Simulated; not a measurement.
The same redistribution along the group B, Al, Ga.

Program: an electronic-structure code. Geometries: PBE0-D4/def2-TZVP. ΔE: electronic, gas phase. CCSD(T)/CBS is the MP2 limit (def2-TZVPP, def2-QZVPP) plus CCSD(T) − MP2 in def2-TZVPP, frozen cores. DFT in def2-TZVPP. For Ga outer-core shells are correlated without core-valence functions, which leaves a few kJ/mol of doubt a bond. Scalar relativity is left out up to krypton. One conformer a species, not always the lowest.

| reaction | ωB97X-V (eV) | CCSD/CBS(def2) (eV) | PBE0-D4 (eV) |
| --- | --- | --- | --- |
| `CBC=O` + `F[C@H]1C[Si@@H]1Cl` → `O=CBF` + `C[C@H]1C[Si@H]1Cl` | -1.90 | -2.02 | -1.86 |
| `[CH3][AlH][CH]=O` + `F[C@H]1C[Si@@H]1Cl` → `O=[CH][AlH][F]` + `C[C@H]1C[Si@H]1Cl` | -2.51 | -2.66 | -2.48 |
| `[CH3][GaH][CH]=O` + `F[C@H]1C[Si@@H]1Cl` → `O=[CH][GaH][F]` + `C[C@H]1C[Si@H]1Cl` | -1.72 | -1.74 | -1.68 |

(1) Give the CCSD(T)/CBS values in the same order. (Estimate.)

Largest T1 diagnostic: 0.016, for `O=[CH][GaH][F]`.

Answers

(1) The calculation gave: -2.02, -2.65, -1.74 eV.

Wall-clock times of runs on species here (6 to 12 atoms): PBE0-D4/def2-TZVPP single point (8 runs), 1 to 7 s each on 2 to 4 threads; PBE0-D4/def2-TZVP vibrational analysis (6 runs), 32 s to 5.1 min each on 2 threads. They ran on various AMD EPYC, Arm Neoverse and Intel Xeon processors. The hosts were shared, and the program was a development build.
